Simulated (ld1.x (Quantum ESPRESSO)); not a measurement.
Building the TM potential for Lu (Z = 71) (LDA (PZ), scalar-relativistic).

The input file (ld1.x (Quantum ESPRESSO) 7.5):

```
&input
   title='Lu', zed=71., rel=1, dft='PZ', iswitch=3,
   config='[Xe] 4f14 5d1 6s2 6p0',
   nld=3, rlderiv=3.10, eminld=-6.0, emaxld=5.0, deld=0.02
 /
 &inputp
   pseudotype=2, tm=.true., lloc=2,
   nlcc=.true., rcore=1.10,
   file_pseudopw='Lu.UPF', file_wfcaegen='ae.wfc', file_wfcncgen='nc.wfc', file_beta='beta', file_chi='chi'
 /
3
5S  1  0   2.00   0.00  1.75  1.75  0.0
5P  2  1   6.00   0.00  1.20  1.20  0.0
5D  3  2   1.00   0.00  2.85  2.85  0.0
 &test
   configts(1)='5s2 5p6 5d1 6s2 6p0'
 /
```

Command:

```bash
ld1.x < Lu.in > Lu.out
```

The program printed (shortened: banner, matrices, multipoles, cross overlaps and the repeated all-electron block are left out):

```
[... start of the log left out ...]

      Generating local pot.: lloc=2, matching radius rcloc =   2.8500

      Computing core charge for nlcc:

       r > 1.10 : true rho core
       r < 1.10 : rho core = a sin(br)/r    a=  12.51  b=   2.39

      Integrated core pseudo-charge :  10.27

      Wfc   5S  rcut= 1.755  Using Troullier-Martins method

      Wfc   5P  rcut= 1.206  Using Troullier-Martins method

       Warning: n=2, l=0 expected 1 nodes, found 2
       Setting wfc to zero for this iteration
       (This warning will only be printed once per wavefunction)

     ------------------- End of pseudopotential generation -------------------

     Computing logarithmic derivative in   3.09903

       Warning: n=1, l=0 expected 0 nodes, found 1
       Setting wfc to zero for this iteration
       (This warning will only be printed once per wavefunction)

       Warning: n=2, l=1 expected 0 nodes, found 1
       Setting wfc to zero for this iteration
       (This warning will only be printed once per wavefunction)

 %%%%%%%%%%%%%%%%%%%%%%%%%%%%%%%%%%%%%%%%%%%%%%%%%%%%%%%%%%%%%%%%%%%%%%%%%%%%%%
     Error in routine run_pseudo (1):
     Errors in PS-KS equation
 %%%%%%%%%%%%%%%%%%%%%%%%%%%%%%%%%%%%%%%%%%%%%%%%%%%%%%%%%%%%%%%%%%%%%%%%%%%%%%

     stopping ...
```

The run stopped because the pseudo-atom solver did not find the valence states with the expected number of nodes, which is the usual sign of a ghost state.

The run took about 0.72 s on one core of a shared server CPU.
